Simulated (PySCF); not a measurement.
C3H7O, charge -1, singlet, geometry from GFN2-xTB (a state made from the parent by changing its charge) (in this run its highest filled SCF level lies above zero, so its values depend strongly on the basis, on diffuse functions most of all). Base run: B3LYP/STO-3G run with PySCF.

The PySCF input:
```python
from pyscf import gto, scf, dft

mol = gto.M(
    atom='''
C    -1.12756485   -0.86254640   -0.00779438
C    -0.07437412    0.29509857   -0.23654507
C     1.33993498   -0.41286726   -0.22263065
O    -0.18679928    1.30115493    0.57799842
H    -0.98941245   -1.28728552    0.98628130
H    -1.02648925   -1.65506640   -0.75421189
H    -2.13317199   -0.44792335   -0.06537123
H    -0.22350034    0.57876120   -1.35559147
H     1.52767070   -0.82857028    0.76712799
H     1.39943842   -1.21296341   -0.96542862
H     2.11188314    0.32569888   -0.43497280
''',
    basis='sto-3g',
    charge=-1,
    verbose=4,
)

mf = dft.RKS(mol)
mf.xc = 'b3lyp'
mf.kernel()
```

The base run was repeated with changes; each row names its change, and settings that it needs were set with it.

```
change                      E (Eh)  HOMO (eV)  HOMO-LUMO gap (eV)
----------------------  ----------  ---------  ------------------
base                    -191.06966       7.94                9.51
functional = blyp       -190.94946       9.33                7.01
functional = pw6b95     -191.31685       7.42               10.36
functional = tpss       -191.13807       9.12                7.64
functional = m06        -190.89577       7.61               10.08
functional = m062x      -191.05685       6.01               13.16
functional = o3lyp      -191.05642       8.48                8.60
functional = x3lyp      -190.97261       7.90                9.73
functional = pbe0       -190.86969       7.75               10.20
functional = pw91,pw91  -190.98553       9.21                7.07
functional = lda,vwn    -189.37933       9.48                7.05
functional = tpssh      -191.12436       8.52                8.82
functional = mn15       -190.00768       6.86               11.34
```

Totals shift with the method and basis; they matter in differences.
